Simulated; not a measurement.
Reactions of CH₄FNZn, SMILES `N[CH2][Zn][F]`.

Isolated molecules relaxed with PBE0-D4/def2-TZVP; ΔE leaves out vibrations. CCSD(T)/CBS is the MP2 limit (def2-TZVPP, def2-QZVPP) plus CCSD(T) − MP2 in def2-TZVPP, frozen cores. This one scheme is used for every species, atoms too. No spin–orbit coupling; open shells (•) take unrestricted orbitals. Spin–orbit coupling would lower the free atoms: a little for C, F. For Br outer-core shells are correlated without core-valence functions, so the limit isn't a true one: a few kJ/mol of doubt a bond, and 10 to 20 or more in all where bonds break to atoms. Scalar relativity is left out up to krypton. One conformer a species, not always the lowest.

Question: Order these by ΔE at CCSD(T)/CBS, lowest first. (Best estimate.)
A. `N[CH2][Zn][F]` + `BS` → `B[S][Zn][CH2]N` + H–F
B. `N[CH2][Zn][F]` → C• + F• + 4 H• + N• + Zn (atom)
C. `N[CH2][Zn][F]` + `CC(C)(C)O` → `CC(C)(C)[O][Zn][F]` + CH₃NH₂
D. `N[CH2][Zn][F]` + `CCN` → `CCNCN` + `[F][ZnH]`
E. `N[CH2][Zn][F]` + `C[SiH3]` → `[F][Zn][CH2][SiH3]` + CH₃NH₂
F. `N[CH2][Zn][F]` + HBr → `[F][Zn][Br]` + CH₃NH₂
G. `N[CH2][Zn][F]` + SiH₄ → `N[CH2][Zn][SiH3]` + H–F
H. `N[CH2][Zn][F]` + CH₃OH → `C[O][Zn][F]` + CH₃NH₂

Answer: F (-1.74 eV), C (-0.56 eV), H (-0.47 eV), E (-0.29 eV), A (-0.04 eV), D (+0.17 eV), G (+0.78 eV), B (+26.67 eV).

Largest T1 diagnostic: 0.018, for `[F][ZnH]`.

Wall times of runs on species here: PBE0-D4/def2-TZVP vibrational analysis (13 runs), 1.2 s to 4.9 min each. They ran on 2 to 4 threads of various AMD EPYC and Arm Neoverse processors (where recorded), plus one NVIDIA H100 GPU for 2 of the runs. Some shared hosts and GPUs; development build.
